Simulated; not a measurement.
Species: Mc I. Configuration: [Rn] 5f14 6d9 7s2 7p3 7d1 (a chosen configuration; the ground configuration is not known).

Calculated with a radial shooting solver on a logarithmic mesh with Libxc functionals: scalar-relativistic Kohn-Sham, exchange-only B88, spin-polarised, spherical densities, finite nucleus; open shells are filled with parallel spins first (spin-orbit coupling, left out, can overturn this in heavy ions); Fermi nuclear charge, rms radius 6.1 fm (estimated from 0.836 A^(1/3) + 0.57 fm).

Energy parts (hartree):
part                    energy
total              -50421.0446
kinetic             68433.8715
electron-nucleus  -135857.4927
Hartree             17716.0631
exchange             -713.4865

Orbitals (lengths in bohr, moments of r in powers of bohr; r(max) is where P^2 peaks; r(90%) holds 90 % of the orbital's charge):
orbital  occ.  eigenvalue (hartree)    r(max)  r(90%)      <r^2>
1s up       1             -7602.503  0.004877  0.0179  0.0001275
1s down     1             -7602.502  0.004877  0.0179  0.0001275
2s up       1             -1569.384   0.03246  0.0621   0.001846
2s down     1             -1569.382   0.03246  0.0621   0.001846
2p up       3             -1155.019   0.03070  0.0662   0.001988
2p down     3             -1155.016   0.03070  0.0662   0.001988
3s up       1             -423.7797   0.09458   0.152    0.01210
3s down     1             -423.7782   0.09458   0.152    0.01210
3p up       3             -313.6853    0.1042   0.170    0.01490
3p down     3             -313.6838    0.1042   0.170    0.01490
3d up       5             -250.6147   0.08663   0.162    0.01282
3d down     5             -250.6127   0.08664   0.162    0.01282
4s up       1             -123.0572    0.2100   0.313    0.05397
4s down     1             -123.0546    0.2100   0.313    0.05397
4p up       3             -87.48628    0.2376   0.357    0.06976
4p down     3             -87.48392    0.2376   0.357    0.06975
4d up       5             -63.52626    0.2407   0.377    0.07539
4d down     5             -63.52357    0.2407   0.377    0.07538
4f up       7             -41.79328    0.2023   0.368    0.06765
4f down     7             -41.79071    0.2023   0.368    0.06765
5s up       1             -33.12501    0.4170   0.603     0.2060
5s down     1             -33.11944    0.4170   0.603     0.2060
5p up       3             -21.19821    0.4818   0.707     0.2808
5p down     3             -21.19317    0.4818   0.707     0.2808
5d up       5             -12.37685    0.5289   0.808     0.3577
5d down     5             -12.37139    0.5289   0.808     0.3575
6s up       1              -6.74892    0.8168    1.21     0.8249
6s down     1              -6.73162    0.8163    1.21     0.8233
5f up       7              -4.37277    0.5768   0.980     0.4971
5f down     7              -4.36433    0.5767   0.979     0.4960
6p up       3              -3.41268    0.9931    1.52      1.288
6p down     3              -3.38534    0.9923    1.52      1.282
6d up       5              -1.03236     1.246    2.13      2.386
6d down     4              -0.98765     1.242    2.09      2.321
7s up       1              -0.87748     1.788    2.87      4.494
7s down     1              -0.80170     1.766    2.81      4.334
7p up       3              -0.29995     2.507    4.31      9.782
7p down     0              -0.19519     2.459    4.40      10.00
7d up       1              -0.02254     5.637    12.7      74.32

The highest occupied level is 7d up at -0.613 eV. The configuration is held as typed, so some empty levels lie below it. The density falls to 0.001 e/bohr^3 at r = 4.93 bohr. Summed over all electrons, <r^2> = 158.2 bohr^2, which gives a Langevin (diamagnetic) susceptibility term of -125 x 10^-6 cm^3/mol. Spin moment in Bohr magnetons: 5.

Run time: the calculation behind this needed 0.38 s on one thread (processor not recorded).
